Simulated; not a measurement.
Species: SnH2Br, charge 0, doublet. SnH2Br (SMILES [Br][SnH2], doublet).
B3LYP-D3(BJ)/def2-TZVP minimum from the program:
```xyz
4

Sn     0.4764    -0.8839    -0.0380
Br    -0.6755     1.3591     0.0499
H     -0.2972    -1.7388    -1.3327
H      0.1215    -1.6342     1.4841
```
Charge 0, spin multiplicity 2.

Total energies in hartree. Radicals and triplets start from unrestricted determinants; spin-orbit coupling is neglected. Correlated methods leave the cores frozen (noble-gas shells, and filled d and f shells in the p block). Past Kr the def2 sets carry scalar-relativistic core potentials. For partners of very few electrons the exact lower level stands in for a higher one. Spin-orbit terms, left out, reach several kcal/mol for Br and I, and more for heavier atoms.

| species | HF/def2-TZVPP | CCSD(T)/def2-TZVPP | HF/def2-QZVPP | CCSD(T)/def2-QZVPP | CCSDT(Q)/def2-TZVPP |
|---|---|---|---|---|---|
| 1: SnH2Br (SMILES [Br][SnH2], doublet) | -2786.95003 | -2787.24302 | -2787.00145 | -2787.31964 | -2787.24452 |
| 2: Sn (triplet) | -213.33992 | -213.39742 | -213.34066 | -213.40091 | -213.39789 |
| 3: Br (doublet) | -2572.39810 | -2572.55635 | -2572.44770 | -2572.62201 | -2572.55702 |
| 4: H (doublet) | -0.49981 | -0.49981 | -0.49998 | -0.49998 | -0.49981 |

Task: Work out the atomisation energy (electronic, to ground-state atoms) in kcal/mol: take Hartree-Fock from def2-QZVPP, extrapolate the CCSD(T) correlation energy as X^-3 (X = 3, 4), and add CCSDT(Q) - CCSD(T) in def2-TZVPP. 1 hartree = 627.51 kcal/mol.

Result: 
Species 1: correlation (64·(-0.31819) - 27·(-0.29299))/37 = -0.33658; step -0.00150; E1 = -2787.00145 + (-0.33658) + (-0.00150) = -2787.33953
Species 2: correlation (64·(-0.06025) - 27·(-0.05750))/37 = -0.06226; step -0.00047; E2 = -213.34066 + (-0.06226) + (-0.00047) = -213.40339
Species 3: correlation (64·(-0.17431) - 27·(-0.15825))/37 = -0.18603; step -0.00067; E3 = -2572.44770 + (-0.18603) + (-0.00067) = -2572.63440
Species 4: correlation (64·(0.00000) - 27·(0.00000))/37 = 0.00000; step +0.00000; E4 = -0.49998 + (0.00000) + (+0.00000) = -0.49998
-1·E1 +1·E2 +1·E3 +2·E4 = 0.30178 hartree = 189.4 kcal/mol.
